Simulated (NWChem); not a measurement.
```tsv
	SMILES	formula	geometry optimised at
A	[Zr]([Cl])([NH2])([Cl])[Cl]	ZrNH2Cl3	PBE0/def2-SVP
B	Cl[Si]I	SiICl, singlet	PBE0/def2-SVP
C	[OH][Sn][Cl]	SnHOCl, singlet	PBE0/def2-SVP
D	O[Si@@H]1C[SiH2]O1	CH6O2Si2	B3LYP/6-31G* (spherical d)
```

Problem. Rank by dipole moment, lowest first, as NWChem gives it at revPBE/def2-SVP; def2 core potentials past Kr. Flexible species stand in one conformer each, which need not be the lowest.

Solution. B (0.67 D), C (1.49 D), D (1.91 D), A (3.05 D)
